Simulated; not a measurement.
Reactions of CH₅Al₂N (`[AlH2][N]1[CH2][AlH]1`).

Program: an electronic-structure code. Geometries: PBE0-D4/def2-TZVP. ΔE: electronic, gas phase. CCSD(T)/CBS adds triple-zeta CCSD(T) − MP2 to the extrapolated MP2 energy (def2 sets, frozen cores). This one scheme is used for every species, atoms too. Open shells (•) are unrestricted, without spin–orbit coupling. Spin–orbit coupling would lower the free atoms: a little for Al, C. For Br outer-core shells are correlated without core-valence functions, so the limit isn't a true one: a few kJ/mol of doubt a bond, and 10 to 20 or more in all where bonds break to atoms. Scalar relativity is left out up to krypton. Each species was taken in one conformer, which may not be the lowest.

(1) Order these by ΔE at CCSD(T)/CBS, lowest first. (Estimate.)
A. `[AlH2][N]1[CH2][AlH]1` + HBr → `[AlH2][Br]` + `[CH2]1[NH][AlH]1`
B. `[AlH2][N]1[CH2][AlH]1` + ethanol → `CC[O][AlH2]` + `[CH2]1[NH][AlH]1`
C. `[AlH2][N]1[CH2][AlH]1` + `NCS` → `[AlH2][NH]CS` + `[CH2]1[NH][AlH]1`
D. `[AlH2][N]1[CH2][AlH]1` + `BF` → `F[BH][AlH2]` + `[CH2]1[NH][AlH]1`
E. `[AlH2][N]1[CH2][AlH]1` + `N[SiH3]` → `N[SiH2][AlH2]` + `[CH2]1[NH][AlH]1`
F. `[AlH2][N]1[CH2][AlH]1` → 2 Al• + C• + 5 H• + N•

Largest T1 diagnostic: 0.018, for Al•.

Results:

(1) A (-60.9 kJ/mol), B (-30.9 kJ/mol), C (+1.1 kJ/mol), E (+116.1 kJ/mol), D (+153.4 kJ/mol), F (+2786.4 kJ/mol).

Wall times of runs on species here (2 to 11 atoms): PBE0-D4/def2-TZVP relaxation (12 runs), 1.9 to 45 s each; PBE0-D4/def2-TZVP vibrational analysis (12 runs), 2.1 s to 3.3 min each. They ran on 2 to 4 threads of various AMD EPYC and Arm Neoverse processors (where recorded). Some hosts were shared with other jobs. The program was a development build.
